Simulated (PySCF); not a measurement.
# A single-point calculation

Tl(CH3)I2 (singlet). PySCF 2.14.0, RKS PBE0, Tl def2-SVP with ECP60, C def2-SVP, H def2-SVP, I def2-SVP with ECP28; non-relativistic Hamiltonian with scalar-relativistic core potentials where named; density fitting; no spin-orbit coupling. Purpose: singlet excitations, Tamm-Dancoff PBE0.

```python
mol = gto.M(atom='''
Tl     0.63122     0.00000    -0.17121
C      2.86902     0.00000    -0.27952
H      3.12090     0.00000    -1.35643
H      3.21624     0.91962     0.22366
H      3.21624    -0.91962     0.22366
I     -0.93197     2.30555    -0.12539
I     -0.93197    -2.30555    -0.12539''',
    basis={'Tl': 'def2-SVP', 'C': 'def2-SVP', 'H': 'def2-SVP', 'I': 'def2-SVP'},
    ecp={'Tl': 'def2-SVP', 'I': 'def2-SVP'},
    charge=0, spin=0)
mf = dft.RKS(mol, xc='PBE0')
mf.grids.atom_grid = (50, 194)
mf = mf.density_fit()  # fitting sets: Tl def2-universal-JKFIT, C def2-universal-JKFIT, H def2-universal-JKFIT, I def2-universal-JKFIT
mf.conv_tol = 1e-08; mf.max_cycle = 55
mf.kernel(dm0)  # dm0: converged density of the relaxed state
td = mf.TDA(); td.nstates = 8; td.kernel()
```

Run from Python with OMP_NUM_THREADS=2; the lines above give its settings. Where DIIS fails, smearing, a level shift and second-order steps follow.
It took 36 s on 2 threads of Arm Neoverse V1 (shared host), from an already converged density.

Task: Where do the frontier levels lie, over both spins?

Result: HOMO -7.25 eV, LUMO -2.92 eV. 

Task: What are the Mulliken charges and spins?

Result: 
```tsv
atom	charge (e)	spin (e)
Tl1	0.440	0.000
C2	-0.323	0.000
H3	0.113	0.000
H4	0.115	0.000
H5	0.115	0.000
I6	-0.230	0.000
I7	-0.230	0.000
```

Task: Which singlet excitations follow (Tamm-Dancoff, 8 states)?

Result: 
```tsv
state	eV	oscillator strength
1	3.30	0.0233
2	3.35	0.0002
3	3.43	0.0234
4	3.63	0.0061
5	4.35	0.0000
6	4.42	0.0000
7	4.47	0.0108
8	4.89	0.0105
```
Functionals without range separation put charge-transfer states too low; the basis has no diffuse functions.

The geometry was relaxed with BP86 (Tl def2-SVP with ECP60, C def2-SVP, H def2-SVP, I def2-SVP with ECP28).
